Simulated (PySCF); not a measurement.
H₄Cl₂Ga₂, singlet, geometry from GFN2-xTB (such geometries of metal compounds can be far from the true shape). Base run: SVWN5/3-21G in PySCF.

Input for PySCF:
```python
from pyscf import gto, scf, dft

mol = gto.Mole()
mol.atom = '''
    Ga    1.62823657   -0.00036329   -0.00619101
    Ga   -1.62823657    0.00036329    0.00619101
    Cl    0.00032830    1.60113949   -0.00761274
    H     2.36593194    0.00596088    1.35574437
    H     2.35555095   -0.00701433   -1.37369677
    Cl   -0.00032830   -1.60113949    0.00761274
    H    -2.35555095    0.00701433    1.37369677
    H    -2.36593194   -0.00596088   -1.35574437
'''
mol.basis = '3-21g'
mol.verbose = 3
mol.build()

mf = dft.RKS(mol)
mf.xc = 'lda,vwn'
mf.kernel()
```

The base run was repeated with changes; each row names its change, and settings that it needs were set with it.

| change | E (Eh) | HOMO (eV) | HOMO-LUMO gap (eV) | core-seconds (rough) | outcome |
|---|---|---|---|---|---|
| base | -4740.21802 | -7.11 | 5.15 | 4 | converged |
| functional = b3lyp; dispersion = d3bjm | … | … | … | 8 | converged |
| functional = blyp; dispersion = d3bj | … | … | … | 7 | converged |
| functional = tpssh | -4749.21287 | -7.89 | 6.64 | 10 | converged |
| functional = tpss | -4749.22585 | -7.38 | 5.85 | 10 | converged |
| functional = pbe | -4748.24734 | -7.11 | 5.40 | 7 | converged |
| functional = hse06 | -4748.49047 | -8.03 | 6.69 | 20 | converged |
| functional = pw91,pw91 | -4749.49027 | -7.16 | 5.37 | 7 | converged |
| functional = mn12l | … | … | … | 10 | converged |
| functional = m06l | -4749.11905 | -7.53 | 6.36 | 10 | converged |
| functional = x3lyp | -4749.08702 | -8.22 | 7.14 | 7 | converged |
| functional = wb97x_v | - | - | - | - | cut at the time limit |
| functional = mn15 | -4748.25126 | -9.07 | 8.67 | 10 | converged |

Question: Fill in the missing entries.

Answer: 
- functional = b3lyp; dispersion = d3bjm, E (Eh): -4749.40940
- functional = b3lyp; dispersion = d3bjm, HOMO (eV): -8.19
- functional = b3lyp; dispersion = d3bjm, HOMO-LUMO gap (eV): 7.05
- functional = blyp; dispersion = d3bj, E (Eh): -4749.33941
- functional = blyp; dispersion = d3bj, HOMO (eV): -6.96
- functional = blyp; dispersion = d3bj, HOMO-LUMO gap (eV): 5.41
- functional = mn12l, E (Eh): -4747.55685
- functional = mn12l, HOMO (eV): -7.71
- functional = mn12l, HOMO-LUMO gap (eV): 6.16

Total energies compare only within one method and basis.
